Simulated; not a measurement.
Ts, configuration [Rn] 5f14 6d10 7p5 6f2 (a chosen configuration; the ground configuration is not known).

All-electron calculation, non-relativistic Kohn-Sham, r2SCAN, spin-polarised, spherical densities, point nucleus; open shells are filled with parallel spins first (spin-orbit coupling, left out, can overturn this in heavy ions); meta-GGA in the generalised Kohn-Sham scheme; relativity is left out, which matters for an element this heavy. Program: a radial shooting solver on a logarithmic mesh with Libxc functionals.

Energy parts (eV):
| part | energy |
|---|---|
| total | -1235534.47 |
| kinetic | 1235344.57 |
| electron-nucleus | -2923094.15 |
| Hartree | 469708.72 |
| exchange-correlation | -17493.61 |

Orbitals (lengths in bohr, moments of r in powers of bohr):
| orbital | occ. | eigenvalue (eV) | <1/r> | <r^4> |
|---|---|---|---|---|
| 1s up | 1 | -165626.6 | 116.4 | 1.244e-07 |
| 1s down | 1 | -165626.5 | 116.4 | 1.244e-07 |
| 2s up | 1 | -30235.55 | 27.89 | 0.00001875 |
| 2s down | 1 | -30235.55 | 27.89 | 0.00001875 |
| 2p up | 3 | -29470.17 | 27.94 | 0.00001147 |
| 2p down | 3 | -29470.16 | 27.94 | 0.00001147 |
| 3s up | 1 | -8309.582 | 11.22 | 0.0005603 |
| 3s down | 1 | -8309.559 | 11.22 | 0.0005603 |
| 3p up | 3 | -7916.263 | 11.20 | 0.0004752 |
| 3p down | 3 | -7916.237 | 11.20 | 0.0004752 |
| 3d up | 5 | -7181.356 | 11.17 | 0.0002894 |
| 3d down | 5 | -7181.336 | 11.17 | 0.0002894 |
| 4s up | 1 | -2435.174 | 5.337 | 0.009121 |
| 4s down | 1 | -2435.160 | 5.337 | 0.009121 |
| 4p up | 3 | -2238.375 | 5.269 | 0.008958 |
| 4p down | 3 | -2238.359 | 5.269 | 0.008958 |
| 4d up | 5 | -1868.333 | 5.145 | 0.008320 |
| 4d down | 5 | -1868.316 | 5.145 | 0.008320 |
| 4f up | 7 | -1347.237 | 4.975 | 0.006437 |
| 4f down | 7 | -1347.214 | 4.975 | 0.006437 |
| 5s up | 1 | -649.4397 | 2.666 | 0.1221 |
| 5s down | 1 | -649.3958 | 2.666 | 0.1221 |
| 5p up | 3 | -560.3329 | 2.587 | 0.1346 |
| 5p down | 3 | -560.2884 | 2.587 | 0.1346 |
| 5d up | 5 | -397.2912 | 2.424 | 0.1676 |
| 5d down | 5 | -397.2446 | 2.424 | 0.1675 |
| 5f up | 7 | -184.7827 | 2.132 | 0.2736 |
| 5f down | 7 | -184.7249 | 2.132 | 0.2734 |
| 6s up | 1 | -133.5386 | 1.259 | 2.008 |
| 6s down | 1 | -133.3802 | 1.260 | 2.002 |
| 6p up | 3 | -101.3436 | 1.176 | 2.636 |
| 6p down | 3 | -101.1577 | 1.177 | 2.620 |
| 6d up | 5 | -47.8642 | 0.9862 | 5.618 |
| 6d down | 5 | -47.5310 | 0.9899 | 5.481 |
| 6f up | 2 | -0.3274 | 0.2670 | 26450 |
| 7p up | 3 | -12.5610 | 0.4500 | 106.9 |
| 7p down | 2 | -11.3032 | 0.4461 | 112.3 |

The highest occupied level is 6f up at -0.327 eV. Summed over all electrons, <r^2> = 267.9 bohr^2, which gives a Langevin (diamagnetic) susceptibility term of -212 x 10^-6 cm^3/mol. Spin moment in Bohr magnetons: 3. The electron density at the nucleus is 1.165e+06 e/bohr^3. Virial ratio -V/T = 2.00015. The density falls to 0.001 e/bohr^3 at r = 4.98 bohr.

Empty levels of this run are not shown, since the potential may be unsettled where no density lies.

Run time: the calculation behind this took 0.61 s (wall time) on one thread (processor not recorded).
